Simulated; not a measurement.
Values are calculated unless marked as measured or tabulated.
Problem. Isoelectronic series with 1 electrons, all held in the configuration 1s1, which need not be the ground one along the series. Level of theory: scalar-relativistic Kohn-Sham, PBEsol, spin-unpolarised, spherical densities, finite nucleus; Fermi nuclear charge, rms radius of each element as measured or else 0.836 A^(1/3) + 0.57 fm (a radial shooting solver on a logarithmic mesh with Libxc functionals). Total energies (hartree) and mean radii <r> (bohr):

ion,E (hartree),1s
Gd63+,-2168.5800,0.02167
Hf71+,-2794.4273,0.01880
Hg79+,-3523.8853,0.01643
Cm95+,-5359.4270,0.01269
Rf103+,-6516.1146,0.01114
Cn111+,-7885.6740,0.009720

Estimate the row of Ra87+.

Solution. E (hartree) -4371.8401; 1s 0.01443.

Time and hardware: 7 timed runs behind this took 0.01 to 0.02 s of wall time each (median 0.01 s), on one thread (processor not recorded).
